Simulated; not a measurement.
Neutral cobalt, 27 electrons, occupied as [Ar] 3d7 4s2 (the NIST ground configuration).

Calculated with a radial shooting solver on a logarithmic mesh with Libxc functionals: non-relativistic Kohn-Sham, revPBE, spin-polarised, spherical densities, point nucleus; open shells are filled with parallel spins first.

Energy parts (eV):
part                      energy
total                 -37622.874
kinetic                37594.230
electron-nucleus      -89652.978
Hartree                16042.938
exchange-correlation   -1607.064

Orbitals (lengths in bohr, moments of r in powers of bohr):
orbital,occ.,eigenvalue (eV),<r^2>
1s up,1,-7516.260,0.004341
1s down,1,-7516.265,0.004341
2s up,1,-883.4745,0.07898
2s down,1,-881.8915,0.07878
2p up,3,-766.7042,0.06287
2p down,3,-765.5384,0.06267
3s up,1,-101.2946,0.7060
3s down,1,-97.9942,0.7104
3p up,3,-66.4349,0.7902
3p down,3,-63.1787,0.7991
3d up,5,-9.6835,1.448
3d down,2,-6.7509,1.689
4s up,1,-5.5386,9.731
4s down,1,-5.0248,10.65

The highest occupied level is 4s down at -5.025 eV. The density falls to 0.001 e/bohr^3 at r = 4.41 bohr.

The calculation behind this took 0.13 s on one thread of Arm Neoverse V2. The host was shared with other jobs.
